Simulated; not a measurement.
The gradient vanishes at this geometry of BaH2 (point group D∞h).

```xyz
3

Ba     0.0000     0.0000     0.0000
H      0.0000     0.0000     2.3941
H      0.0000     0.0000    -2.3941
```
Charge 0, spin multiplicity 1.

Problem. Is this stationary point a minimum or a saddle point for MP2/def2-TZVP with def2 ECPs, restricted, no frozen orbitals as run? Give the evidence from the Hessian.

Solution. Saddle of order 2, 338i, 338i cm⁻¹. Harmonic wavenumbers (cm⁻¹): 338i, 338i, 886, 1123. The lowest imaginary mode moves mainly H2, H3. Stepping along it and relaxing lowers the energy by 7.02 kcal/mol: the bonds are kept, in a shape that is bent, 117° (that point against this one: Ba–H 2.27 against 2.39 Å; sorted bond angles differing by up to 63°), and the point group is then C2v (minimum).
